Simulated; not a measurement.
Input:

Input:
```yaml
crystal:
  periodic: [false, false, false]
  atoms:
    - {symbol: Bi, position_ang: [-0.24924664, 0.00000000, -0.00000000]}
    - {symbol: F, position_ang: [1.14930395, 0.00000000, 1.58850821]}
    - {symbol: F, position_ang: [1.14930395, 0.00000000, -1.58850821]}
basis:
  gaussian:
    orbitals: def2-TZVPD
hamiltonian:
  xc: {name: wB97M-V}
total_charge: -1
output: {forces: true}
```

Predict the final energy.

-414.39453 Eh (wB97M-V/def2-TZVPD). The basis has 136 functions.
